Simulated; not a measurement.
Reactions of C₂H₈ClGeNSi (`C=C[N]([GeH3])[SiH2]Cl`).

Isolated molecules relaxed with PBE0-D4/def2-TZVP; ΔE leaves out vibrations. CBS: MP2 limit from def2 TZ/QZ plus the TZ coupled-cluster correction, frozen cores. This one scheme is used for every species. DFT in def2-TZVPP. def2 core potentials past Kr. For Ge, In, Se outer-core shells are correlated without core-valence functions, which leaves a few kJ/mol of doubt a bond. Scalar relativity is left out up to krypton. One conformer a species, not always the lowest.

| reaction | ωB97X-V (kcal/mol) | r2SCAN-D4 (kcal/mol) | B2PLYP (kcal/mol) |
| --- | --- | --- | --- |
| `C=C[N]([GeH3])[SiH2]Cl` + HCl → `[Cl][GeH3]` + `C=CN[SiH2]Cl` | -15.8 | -16.3 | -16.6 |
| `C=C[N]([GeH3])[SiH2]Cl` + `CC(=O)O` → `CC(=O)O[SiH2]Cl` + `C=C[NH][GeH3]` | -4.5 | -4.5 | -5.1 |
| `C=C[N]([GeH3])[SiH2]Cl` + `N[SiH2]N` → `N[SiH2]N[SiH2]Cl` + `C=C[NH][GeH3]` | -1.3 | -1.4 | -1.6 |
| `C=C[N]([GeH3])[SiH2]Cl` + CH₃NH₂ → `CN[SiH2]Cl` + `C=C[NH][GeH3]` | 0.1 | -0.1 | -0.5 |
| `C=C[N]([GeH3])[SiH2]Cl` + `[OH][InH2]` → `C=C[O][InH2]` + `Cl[SiH2][NH][GeH3]` | 1.1 | 1.2 | 1.0 |
| `C=C[N]([GeH3])[SiH2]Cl` + `SS` → `S[S][GeH3]` + `C=CN[SiH2]Cl` | -9.0 | -10.5 | -10.0 |
| `C=C[N]([GeH3])[SiH2]Cl` + `C[SeH]` → `C[Se][SiH2]Cl` + `C=C[NH][GeH3]` | 1.0 | -0.3 | 0.7 |
| `C=C[N]([GeH3])[SiH2]Cl` + `[SiH3]S` → `[SiH3][S][GeH3]` + `C=CN[SiH2]Cl` | -10.2 | -11.5 | -10.7 |
| `C=C[N]([GeH3])[SiH2]Cl` + `CN[SiH3]` → `[SiH3]N[CH2][GeH3]` + `C=CN[SiH2]Cl` | 7.3 | 6.6 | 6.8 |
| `C=C[N]([GeH3])[SiH2]Cl` + `OCc1ccccc1` → `C=COCc1ccccc1` + `Cl[SiH2][NH][GeH3]` | 2.4 | 2.7 | 1.9 |

Task: Give the CCSD(T)/CBS values in the same order. (Best estimate.)

Result: Computed: -13.1, -3.2, 0.3, 2.0, 2.7, -7.9, 1.7, -9.2, 8.0, 3.9 kcal/mol.

Largest T1 diagnostic: 0.017, for `[OH][InH2]`.

Wall-clock times of runs on species here (2 to 20 atoms): PBE0-D4/def2-TZVPP single point (24 runs), 0.2 to 11 s each on 2 to 6 threads, plus one NVIDIA H100 GPU for 3 of the runs; PBE0-D4/def2-TZVP vibrational analysis (21 runs), 1.5 s to 9 min each on 2 to 4 threads, plus one NVIDIA H100 GPU for 2 of the runs. They ran on various AMD EPYC, Arm Neoverse and Intel Xeon processors (where recorded). Some hosts and some GPUs were shared, so the times are rough. The program was a development build.
